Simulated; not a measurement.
Species: Np85+. Configuration: [He] 2s2 2p4.

Calculated with a radial shooting solver on a logarithmic mesh with Libxc functionals: scalar-relativistic Kohn-Sham, exchange-only LDA, spin-polarised, spherical densities, point nucleus; open shells are filled with parallel spins first (spin-orbit coupling, left out, can overturn this in heavy ions).

Energy parts (Ry):
total: -33120.9064
kinetic: 42291.3375
electron-nucleus: -76618.0063
Hartree: 1485.8636
exchange: -280.1012

Orbitals (lengths in bohr, moments of r in powers of bohr; r(max) is where P^2 peaks):
| orbital | occ. | eigenvalue (Ry) | r(max) |
|---|---|---|---|
| 1s up | 1 | -9488.719 | 0.007954 |
| 1s down | 1 | -9485.142 | 0.007952 |
| 2s up | 1 | -2313.095 | 0.04690 |
| 2s down | 1 | -2307.704 | 0.04692 |
| 2p up | 3 | -2034.952 | 0.03995 |
| 2p down | 1 | -2028.892 | 0.03999 |

The highest occupied level is 2p down at -27604 eV. The density falls to 0.001 e/bohr^3 at r = 0.24 bohr. Summed over all electrons, <r^2> = 0.02057 bohr^2, which gives a Langevin (diamagnetic) susceptibility term of -0.0163 x 10^-6 cm^3/mol. Spin moment in Bohr magnetons: 2.

Run time: the run behind this needed 0.08 s of wall time on one thread (processor not recorded).
